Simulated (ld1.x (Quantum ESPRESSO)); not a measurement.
# Logarithmic derivatives: einsteinium (Es), RRKJ

* Element: einsteinium (Es)
* Generator: ld1.x (Quantum ESPRESSO) 7.5
* Type: norm-conserving RRKJ (Kleinman–Bylander form)
* Functional: LDA (PZ)
* Relativity: scalar-relativistic
* Frozen core: [Xe] 4f14 5d10 6s2
* Valence charge: 19
* Reference configuration: 5f11 6p6 6d0.5 7s1.5 7p0
* Partial waves: 6p (bound): rc 2.98 bohr; 6d (bound): rc 4.42 bohr; 5f (bound): rc 1.54 bohr; 7s (bound): rc 2.72 bohr
* Local potential: the s channel
* Core correction: a·sin(br)/r model core inside 1.25 bohr
* rho0: 0.01

The phase is arctan(r·u′/u) with u = r·R(r), unwrapped; energies in Ry, scanned from -4 to 5 Ry. A pole is an energy at which the radial function vanishes at the test radius. The pseudo phase is shifted by a multiple of π to meet the all-electron one at the reference energy, and phase errors are pseudo minus all-electron; the curves can meet again beyond the range given. Levels narrower than the energy grid can be missing from the lists of poles. n/a: not evaluated, since a narrow level or a reset projector energy made the automatic matching unsafe.

```
channel  radius (bohr)  reference energy (Ry)  poles, all-electron      poles, pseudo  unbroken range about the reference energy with phases within 0.05 rad  phase error 1 Ry above the reference energy (rad)
      s           4.82                  -0.31          -0.04, 2.26  -0.04, 1.93, 3.96                                                              below 0.6                                             -0.066
      p           4.82                  -1.81           0.63, 3.25         0.78, 3.87                                                                    n/a                                                n/a
      d           4.82                  -0.06     0.10, 1.81, 4.75         0.11, 2.11                                                              below 0.5                                             +0.396
      f           4.82                  -0.34    -0.33, 1.38, 3.64  -0.33, 1.57, 4.61                                                              below 0.4                                             +0.256
```

Phases in the s channel:

| E (Ry) | all-electron | pseudo |
| --- | --- | --- |
| -4.00 | 1.463 | 1.463 |
| -3.76 | 1.459 | 1.459 |
| -3.52 | 1.455 | 1.455 |
| -3.28 | 1.450 | 1.450 |
| -3.04 | 1.445 | 1.445 |
| -2.80 | 1.439 | 1.439 |
| -2.56 | 1.432 | 1.432 |
| -2.32 | 1.423 | 1.423 |
| -2.08 | 1.413 | 1.413 |
| -1.84 | 1.401 | 1.400 |
| -1.60 | 1.384 | 1.384 |
| -1.36 | 1.361 | 1.361 |
| -1.12 | 1.327 | 1.327 |
| -0.88 | 1.265 | 1.265 |
| -0.64 | 1.106 | 1.105 |
| -0.40 | -0.104 | -0.105 |
| -0.16 | -1.454 | -1.455 |
| 0.08 | -1.645 | -1.648 |
| 0.32 | -1.757 | -1.764 |
| 0.56 | -1.905 | -1.931 |
| 0.80 | -2.299 | -2.479 |
| 1.04 | -3.724 | -4.039 |
| 1.28 | -4.371 | -4.470 |
| 1.52 | -4.544 | -4.603 |
| 1.76 | -4.624 | -4.674 |
| 2.00 | -4.673 | -4.727 |
| 2.24 | -4.710 | -4.780 |
| 2.48 | -4.741 | -4.856 |
| 2.72 | -4.773 | -5.059 |
| 2.96 | -4.809 | -6.851 |
| 3.20 | -4.860 | -7.634 |
| 3.44 | -4.948 | -7.757 |
| 3.68 | -5.179 | -7.812 |
| 3.92 | -6.372 | -7.849 |
| 4.16 | -7.435 | -7.880 |
| 4.40 | -7.643 | -7.913 |
| 4.64 | -7.724 | -7.957 |
| 4.88 | -7.769 | -8.032 |

The run behind this needed 5 s on one thread (processor not recorded).
